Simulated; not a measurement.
Values are calculated unless marked as measured or tabulated.
These are the eigenvalues of the occupied orbitals of an atom or ion with whole-number occupations (hartree). Code: a radial shooting solver on a logarithmic mesh with Libxc functionals. Model: scalar-relativistic Kohn-Sham, PBE, spin-polarised, spherical densities, finite nucleus; Fermi nuclear charge, rms radius of each element as measured or else 0.836 A^(1/3) + 0.57 fm.

| orbital | eigenvalue |
|---|---|
| 1s | -4182.712 |
| 2s | -806.0118 |
| 2p | -678.1724 |
| 3s | -226.8127 |
| 3p | -191.1613 |
| 3d | -159.7193 |
| 4s | -80.53773 |
| 4p | -68.73089 |
| 4d | -56.69107 |
| 4f | -43.94809 |

Which element is it, and in what charge state? The configuration may be excited. Open shells, if any, are filled with parallel spins first.

Answer. Z = 91, protactinium, charge +31: Pa31+ in [Kr] 4d10 4f14. The list shows which subshells hold electrons but not how many an open one holds; the 1s level, -4182.7 hartree, gives Z - s = 91.5 by -(Z - s)^2/2, which with screening and relativity narrows Z to a few neighbours, and the depths of the outer levels then fix element, charge and occupations together.

The calculation behind this needed 0.22 s of wall time on one thread (processor not recorded).
